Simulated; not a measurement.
Program: an electronic-structure code.

Input file:

```yaml
crystal:
  periodic: [false, false, false]
  atoms:
    - { symbol: Si, position_ang: [-1.011443, 1.341885, 0.524841] }
    - { symbol: C, position_ang: [0.360295, 0.53758, -0.145768] }
    - { symbol: S, position_ang: [1.183383, -0.811633, 0.713645] }
    - { symbol: S, position_ang: [0.45359, -2.664342, -0.362244] }
    - { symbol: H, position_ang: [-1.594202, 2.539297, -0.123437] }
    - { symbol: H, position_ang: [-1.600994, 0.919207, 1.81114] }
    - { symbol: H, position_ang: [0.795839, 0.837103, -1.08282] }
    - { symbol: H, position_ang: [1.413542, -2.699107, -1.335367] }
basis:
  gaussian: { orbitals: "6-31G" }
hamiltonian:
  xc: { name: BHLYP }
  dispersion: d4
neb:
  order_check: false
  images: 9
  f_tol: 0.05
  max_iterations: 8
  initial_path: idpp
  optimiser: fire
  climbing: immediate
  final_atoms:
    - { symbol: Si, position_ang: [-1.01232274, 1.34334023, 0.52502998] }
    - { symbol: C, position_ang: [0.35743049, 0.53527354, -0.14609736] }
    - { symbol: S, position_ang: [1.18140415, -0.81321586, 0.71542545] }
    - { symbol: S, position_ang: [0.45625514, -2.66579256, -0.36380959] }
    - { symbol: H, position_ang: [-1.59996754, 0.92550223, 1.8138412] }
    - { symbol: H, position_ang: [-1.59282275, 2.54085158, -0.12485914] }
    - { symbol: H, position_ang: [0.79190273, 0.83233899, -1.08434192] }
    - { symbol: H, position_ang: [1.41813053, -2.69830813, -1.33519861] }
  spring: -5.0
```

Run as:

```bash
$ dft run input.yaml --threads 1 --pin off --max-ram 2048MiB --backend cpu --events-out ev --progress --plain --runs-dir out
```

Q: Does this input run?

A: The input was rejected before any iteration.

```
Error: invalid value for `neb.spring`: must be finite and > 0; got -5 eV/Å²
```

Cost: the BHLYP-D4/6-31G path search behind this (8 atoms in its input) lasted 0.03 s of wall time on one thread of Arm Neoverse V1. The host was shared with other jobs. The program was a development build.
